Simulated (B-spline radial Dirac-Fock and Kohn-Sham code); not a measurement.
**Radiative decay of the L2 hole in Db⁺**

System: dubnium as Db⁺ in the configuration [Rn] 5f14 6d2 7s2 (predicted ground configuration).

The computed values come from a radial B-spline solver: a relativistic independent-particle model: LDA orbitals of the hole state, radiative multipoles to third order, Auger rates from the Coulomb interaction with a continuum orbital, Dirac-Fock energies.

```
       line  multipole  energy (eV)  rate (s⁻¹)  share (%)
      L2-L3         M1       7475.7    3.44e+12     0.0277
 Lη (L2-M1)         E1      22410.3    2.71e+14       2.18
      L2-M3         E2      24672.7    1.75e+13      0.141
Lβ1 (L2-M4)         E1      25386.0    9.16e+15       73.6
Lγ5 (L2-N1)         E1      28510.8    7.78e+13      0.625
      L2-N3         E2      29233.3    5.82e+12     0.0468
Lγ1 (L2-N4)         E1      29576.6    2.30e+15       18.5
      L2-N6         E2      30115.8    1.96e+13      0.158
      L2-O1         E1      30293.1    2.25e+13      0.181
Lγ6 (L2-O4)         E1      30661.9    5.39e+14       4.33
      L2-P1         E1      30778.8    4.84e+12     0.0389
      L2-O6         E2      30842.6    3.52e+12     0.0282
      L2-P4         E1      30867.5    9.73e+12     0.0782
```

The listed lines hold 100.0 % of the radiative rate. The radiative width is 8.19 eV in the length form and 8.42 eV in the velocity form; the two differ because the transition energies are not eigenvalue differences of the potential that gave the orbitals.
